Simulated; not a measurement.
Results at the PBE0-D4/def2-TZVP geometry: LUMO energy (ωB97M-V/def2-TZVPP) 1.20 eV; size of the dipole moment (B3LYP/def2-TZVPP) 2.11 D; LUMO energy (B3LYP/def2-TZVPP) -1.05 eV.

Each molecule was computed in one conformer, which needn't be the lowest.

Task: Which molecule gave them?
A. `CO[SiH2]N[SiH2]F`
B. `F[SiH2]C#C[SiH2]Cl`
C. `CN([SiH2]O)[SiH2]F`
D. `O[SiH2]/C=[CH]\[GeH2][OH]`

Result: D. The others give `CN([SiH2]O)[SiH2]F`: 1.81, 0.57, 0.02; `F[SiH2]C#C[SiH2]Cl`: 0.29, 0.18, -1.83; `CO[SiH2]N[SiH2]F`: 1.95, 2.22, 0.14.

B3LYP here is the variant with VWN-RPA as its local correlation; programs differ in this.

Wall-clock times of runs on species here: PBE0-D4/def2-TZVP vibrational analysis (2 runs), 2.9 to 4 min each. They ran on 2 to 4 threads of Intel Xeon Platinum 8259CL (where recorded), plus one NVIDIA H100 GPU for one of the runs. Some shared hosts and GPUs; development build.
